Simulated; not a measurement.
CH$_{7}$BSSi, SMILES `C[SiH2]BS`. Charge 0, multiplicity 1.

Z-matrix (Å, degrees):
```
C
Si 1 1.878
H 1 1.092 2 110.9
H 1 1.092 2 110.8 3 120.1
H 1 1.092 2 110.6 3 -119.9
B 2 2.007 1 112.3 3 60.8
H 2 1.495 1 109.7 3 -61.5
H 2 1.494 1 109.3 3 -178.5
S 6 1.763 2 123.7 1 -125.7
H 6 1.196 2 123.1 1 54.3
H 9 1.347 6 99.9 2 0.3
```

(1) What are the harmonic wavenumbers in cm⁻¹ at PBE0-D4/def2-TZVP (finite differences of forces, unscaled)? (An estimate is asked.)

(2) Is this a minimum?

(3) Give the ideal-gas thermochemistry at 298.15 K and 1 bar (rigid rotor, harmonic oscillator; point group C1, symmetry number 1).

(4) And at 400, 500, 600, 800 and 1000 K?

Answers

(1) The program gave: 40, 136, 166, 205, 411, 479, 548, 651, 693, 715, 797, 815, 882, 885, 927, 940, 1085, 1273, 1452, 1453, 2177, 2185, 2621, 2675, 3053, 3139, 3140.

(2) Yes, all 27 modes are real.

(3) Zero-point energy 200.6 kJ/mol; H(298) − E = 221.6 kJ/mol; entropy 347.4 J/(mol·K), of which translation 165.0, rotation 111.5, vibration 70.9; G(298) − E = 118.0 kJ/mol. Modes under 100 cm⁻¹ are hindered rotations or soft bends, so the harmonic entropy is rough.

(4) 
```
T (K)  H − E (kJ/mol)  S (J/mol/K)  G − E (kJ/mol)
  400           233.8        382.6            80.8
  500           247.9        413.9            40.9
  600           263.5        442.4            -1.9
  800           298.5        492.6           -95.5
 1000           337.3        535.7          -198.5
```

Wall-clock times of runs on this molecule (11 atoms): PBE0-D4/def2-TZVP relaxation, 24 s; PBE0-D4/def2-TZVP vibrational analysis, 2.3 min. They ran on 2 threads of AMD EPYC 9B14. The hosts were shared, so the times are rough. The program was a development build.
